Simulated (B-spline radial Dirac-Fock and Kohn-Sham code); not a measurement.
Satellites and hypersatellites of the K lines of Pa

System: atomic protactinium, configuration 1s2 2s2 2p6 3s2 3p6 3d10 4s2 4p6 4d10 4f14 5s2 5p6 5d10 5f3 6s2 6p6 6d1 7s1 (an excited configuration).

Input file task.json (cfg lists n, l and occupation; rrms is the nuclear radius in fm):

```json
{"items": [{
  "Z": 91,
  "q": 0,
  "cfg": [[1, 0, 2], [2, 0, 2], [2, 1, 6], [3, 0, 2], [3, 1, 6], [3, 2, 10], [4, 0, 2], [4, 1, 6], [4, 2, 10], [4, 3, 14], [5, 0, 2], [5, 1, 6], [5, 2, 10], [5, 3, 3], [6, 0, 2], [6, 1, 6], [6, 2, 1], [7, 0, 1]],
  "A": 231,
  "rrms": 5.6995,
  "do": ["binding", "quiet", "double"]
}]}
```

Run with: `python xray_run.py task.json out`

Method: Dirac-Fock (average of configuration) total-energy differences with a finite nucleus, the Breit interaction including its frequency dependence, and self-energy and vacuum-polarisation corrections. Computed with a radial B-spline solver. Each two-hole energy is an average over J within one jj subconfiguration, not an observable level; in light atoms, where LS coupling holds, the j-resolved values are not observed lines, and for a K spectator the Kα1 hypersatellite is nearly forbidden. Electron correlation is not included.

Lines without a spectator: Kα2 (K-L2) 92280.7 eV, Kα1 (K-L3) 95863.4 eV, Kβ3 (K-M2) 107583.2 eV, Kβ1 (K-M3) 108413.6 eV. Shifts in eV with one spectator hole (a dash: not computed, or left out as unreliable):

| spectator hole | Kα2 | Kα1 | Kβ3 | Kβ1 |
| --- | --- | --- | --- | --- |
| K (1s) | +1374.3 | +1541.8 | +1798.6 | +1838.9 |
| L2 (2p1/2) | +192.9 | +278.7 | – | +483.3 |
| L3 (2p3/2) | +111.1 | +135.0 | +304.5 | – |
| M2 (3p1/2) | – | +47.8 | +81.6 | +97.8 |
| M3 (3p3/2) | +18.72 | – | +57.5 | +60.6 |
| M4 (3d3/2) | +5.43 | +2.89 | – | – |
| M5 (3d5/2) | -0.95 | +4.68 | – | – |
